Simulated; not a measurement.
A set of 12 reactions (redistribution), with CCSD(T)/CBS values in kJ/mol:

```json
{"reaction": "`[AlH2][SiH]1C[SiH2]1` + `BC(=C)O` → `B[C](=C)[AlH2]` + `O[SiH]1C[SiH2]1`", "ΔE": "-64.4"}
{"reaction": "`F[Si]1([GeH3])CO1` + `ClB(Cl)[SeH]` → `F[Si]1([SeH])CO1` + `Cl[B](Cl)[GeH3]`", "ΔE": "20.3"}
{"reaction": "`[F][GeH]([SH])[Cl]` + `CC(S)=[Se]` → `[CH3][GeH]([SH])[Cl]` + `FC(S)=[Se]`", "ΔE": "108.0"}
{"reaction": "`C#[C][GeH2][SbH2]` + `C[SiH](O)F` → `C[SiH](O)[SbH2]` + `C#[C][GeH2][F]`", "ΔE": "129.9"}
{"reaction": "`[AlH2][S][SnH3]` + `CC[NH][AlH2]` → `CC[NH][SnH3]` + `[AlH2][S][AlH2]`", "ΔE": "53.6"}
{"reaction": "`O[SiH](O)O[SiH](O)F` + `C=C[SiH](C)O` → `C=C[SiH](O)O` + `C[Si@H](O)O[Si@@H](O)F`", "ΔE": "-4.3"}
{"reaction": "`CN(C)[Si]N(C)C` + `[OH][GaH][SH]` → `CN(C)[SiH]` + `C[N](C)[Ga]([OH])[SH]`", "ΔE": "44.2"}
{"reaction": "`[BH2][AlH][CH3]` + `CC[Si]N` → `CC[BH][AlH][CH3]` + `N[SiH]`", "ΔE": "-0.3"}
{"reaction": "`CC[Se]C=N` + `C[SiH2][Te][SiH3]` → `CC[Se][SiH2]C` + `N=C[Te][SiH3]`", "ΔE": "12.9"}
{"reaction": "`[BH2][AlH][CH3]` + `[CH3][GaH][SiH2]S` → `[BH2][GaH][CH3]` + `[CH3][AlH][SiH2]S`", "ΔE": "-7.6"}
{"reaction": "`N#[C][Ge]([F])([Cl])[Cl]` + `O=C=NB(F)Cl` → `O=C=[N][Ge]([F])([Cl])[Cl]` + `N#CB(F)Cl`", "ΔE": "24.0"}
{"reaction": "`C[Si](N)(F)Cl` + `[AlH2][O][GaH2]` → `C[Si](F)(Cl)[O][AlH2]` + `[NH2][GaH2]`", "ΔE": "-47.6"}
```

Program: an electronic-structure code. Geometries: PBE0-D4/def2-TZVP. ΔE: electronic, gas phase. CBS: MP2 limit from def2 TZ/QZ plus the TZ coupled-cluster correction, frozen cores. This one scheme is used for every species. DFT in def2-TZVPP. B3LYP here is the variant with VWN-RPA as its local correlation; programs differ in this. Elements past krypton have def2 core potentials. For Ga, Ge, Sb, Se, Sn, Te outer-core shells are correlated without core-valence functions, which leaves a few kJ/mol of doubt a bond. Scalar relativity is left out up to krypton. One conformer a species, not always the lowest. Close contacts that the SMILES don't draw, and that count in the energies: H···Si 1.63 Å in `O[SiH]1C[SiH2]1`; S···Ga 2.84 Å in `[CH3][GaH][SiH2]S`.

Task: Give the mean, mean absolute and largest difference (level minus CCSD(T)/CBS, kJ/mol) for: PBE-D4, r2SCAN-D4, PBE0-D4, B3LYP-D4, ωB97M-V, B2PLYP, B3LYP, HF/def2-TZVPP, SCS-MP2/def2-TZVPP, CCSD(T)/def2-TZVPP, MP2/def2-QZVPP, HF/CBS(def2), MP2/CBS(def2), CCSD/CBS(def2). (An estimate is asked.)

Result: The calculation gave: 
```csv
level,mean,mean absolute,largest
PBE-D4,4.0,9.6,41.5
r2SCAN-D4,3.8,6.2,26.7
PBE0-D4,3.5,6.9,28.5
B3LYP-D4,1.4,3.5,7.8
ωB97M-V,0.6,4.5,11.6
B2PLYP,0.6,2.6,6.3
B3LYP,0.8,3.8,-8.9
HF/def2-TZVPP,-3.1,7.8,-38.5
SCS-MP2/def2-TZVPP,-0.5,2.9,-13.2
CCSD(T)/def2-TZVPP,0.0,1.6,4.2
MP2/def2-QZVPP,1.0,2.5,-9.0
HF/CBS(def2),-3.1,8.2,-40.6
MP2/CBS(def2),1.0,2.5,-8.6
CCSD/CBS(def2),-0.9,1.9,-9.6
```

The largest T1 diagnostic in the set is 0.016, for `CC(S)=[Se]` (customary mark 0.02).

CCSD(T)/CBS is a level of theory with its own doubt, and the functionals carry their triple-zeta basis error, so these figures describe this set and don't rank the functionals.

Wall times of runs on species here (5 to 19 atoms): PBE-D4/def2-TZVPP single point (47 runs), 0.4 to 17 s each on 2 to 4 threads, plus one NVIDIA H100 GPU for 5 of the runs; B3LYP-D4/def2-TZVPP single point (47 runs), 0.6 to 17 s each on 2 to 4 threads, plus one NVIDIA H100 GPU for 5 of the runs; B97M-V/def2-TZVPP single point (33 runs), 1 to 30 s each on 2 to 4 threads, plus one NVIDIA H100 GPU for one of the runs; MP2/def2-QZVPP single point (43 runs), 3.7 to 74 s each on 2 to 4 threads, plus one NVIDIA H100 GPU for 7 of the runs; PBE0-D4/def2-TZVP relaxation (47 runs), 2.3 s to 4.5 min each on 2 to 4 threads, plus one NVIDIA H100 GPU for 7 of the runs; PBE0-D4/def2-TZVP vibrational analysis (31 runs), 11 s to 6.6 min each on 2 to 4 threads, plus one NVIDIA H100 GPU for one of the runs. They ran on various AMD EPYC, Arm Neoverse and Intel Xeon processors (where recorded). Some hosts and some GPUs were shared, and the program was a development build.
